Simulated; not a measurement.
Reactions of CH$_{5}$AlFN, SMILES `C[NH][AlH][F]`.

Gas-phase electronic energies from the program, PBE0-D4/def2-TZVP geometries. CBS: MP2 limit from def2 TZ/QZ plus the TZ coupled-cluster correction, frozen cores. This one scheme is used for every species. Functionals use def2-TZVPP. One conformer a species, not always the lowest.

| reaction | CCSD/CBS(def2) (kcal/mol) | ωB97M-V (kcal/mol) | CCSD(T)/CBS(def2) (kcal/mol) |
| --- | --- | --- | --- |
| `C[NH][AlH][F]` + H₂ → `[F][AlH2]` + CH₃NH₂ | 18.0 | 18.4 | 18.9 |
| `C[NH][AlH][F]` + `N[SiH2]N` → `N[SiH2][NH][AlH][F]` + CH₃NH₂ | -2.1 | -2.1 | -2.3 |
| `C[NH][AlH][F]` + silanol → `[F][AlH][O][SiH3]` + CH₃NH₂ | -17.2 | -16.4 | -16.7 |
| `C[NH][AlH][F]` + H–F → `[F][AlH][F]` + CH₃NH₂ | -22.2 | -22.1 | -21.7 |
| `C[NH][AlH][F]` + `N[SiH3]` → `[F][AlH][NH][SiH3]` + CH₃NH₂ | -3.1 | -2.8 | -3.2 |

Largest T1 diagnostic: 0.013, for `[F][AlH][F]`.

Wall times of runs on species here: PBE0-D4/def2-TZVP vibrational analysis (11 runs), 0.15 s to 2.2 min each. They ran on 2 to 4 threads of various AMD EPYC and Arm Neoverse processors (where recorded). Some shared hosts; development build.
